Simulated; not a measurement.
`C[N](C)[ZnH]` + `[SH][GaH2]` → `[ZnH][S][GaH2]` + `CNC` at 298.15 K and 1 bar (ligand exchange at a Zn–N bond).

Calculated with an electronic-structure code (gas phase, PBE0-D4/def2-TZVP geometries, no zero-point term in ΔE). CBS: MP2 limit from def2 TZ/QZ plus the TZ coupled-cluster correction, frozen cores. For Ga outer-core shells are correlated without core-valence functions, which leaves a few kJ/mol of doubt a bond. Scalar relativity is left out up to krypton.

```
         species  CCSD(T)/CBS energy (Eh)  H − E (kJ/mol)  S (J/(mol·K))
  `C[N](C)[ZnH]`              -1913.37223           248.8          323.5
    `[SH][GaH2]`              -2323.53734            73.1          277.9
`[ZnH][S][GaH2]`              -4101.94463            75.6          337.0
           `CNC`               -135.00321           256.9          271.4
```

H − E and S are ideal-gas, rigid-rotor, harmonic terms from PBE0-D4/def2-TZVP. 1 Eh = 2625.50 kJ/mol, R = 8.31446 J/(mol·K).

**Question.** By hand: ΔE, ΔH, ΔS and ΔG.

**Answer.** ΔE = (-4101.94463) + (-135.00321) − (-1913.37223) − (-2323.53734) = -0.03827 Eh = -100.5 kJ/mol. Δ(H − E) = 75.6 + 256.9 − 248.8 − 73.1 = 10.6, so ΔH = -89.9 kJ/mol. ΔS = 337.0 + 271.4 − 323.5 − 277.9 = 7.0 J/(mol·K). ΔG = -89.9 − 298.15 × (7.0)/1000 = -92.0 kJ/mol.

**Question.** By hand: the equilibrium constant, and the temperature at which ΔG would vanish if ΔH and ΔS stayed fixed.

**Answer.** log₁₀ K = −ΔG/(RT ln 10) = 16.1. ΔH and −TΔS have one sign here, so there is no such temperature.

The number of gas molecules stays the same, so ΔS is small and ΔH decides. A doubt of 5 kJ/mol in ΔE shifts log₁₀ K by 0.9 here. These are equilibria of isolated gas molecules and say nothing of rates. Largest T1 diagnostic: 0.015 (customary marks: 0.02 for closed shells, 0.045 for open ones).

Wall-clock times of runs on species here (5 to 11 atoms): PBE0-D4/def2-TZVP relaxation (4 runs), 8.5 to 17 s each; PBE0-D4/def2-TZVP vibrational analysis (4 runs), 30 s to 2 min each. They ran on 2 to 4 threads of Arm Neoverse V2 or Intel Xeon 6975P-C (where recorded). Some hosts were shared with other jobs. The program was a development build.
